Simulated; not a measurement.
Task: Neutral oganesson, [Rn] 5f14 6d10 7s2 7p6. Calculated with a radial shooting solver on a logarithmic mesh with Libxc functionals: non-relativistic Kohn-Sham, r2SCAN, spin-polarised, spherical densities, point nucleus; meta-GGA in the generalised Kohn-Sham scheme. Every spin shell is full or empty, so the densities are truly spherical. Functionals are evaluated on that one density, not self-consistently. Rank these orbital-free kinetic functionals by their error against the exact value of the orbitals, and give that value: Thomas-Fermi, TF + vW, revAPBEK, Perdew 92, Thakkar, Pearson, LKT, PG1, DePristo-Kress, Ernzerhof.

Result: Exact: 46323.2 hartree. From best to worst, with 100 (|E| - |E exact|)/|E exact| (equal figures are ties): revAPBEK +0.15, DePristo-Kress -0.21, Ernzerhof -0.45, Perdew 92 -0.62, Pearson -0.74, Thakkar -0.89, Thomas-Fermi -4.07, PG1 +10.69, LKT +13.76, TF + vW +26.99.

Timing: the calculation behind this took 0.52 s of wall time on one thread (processor not recorded).
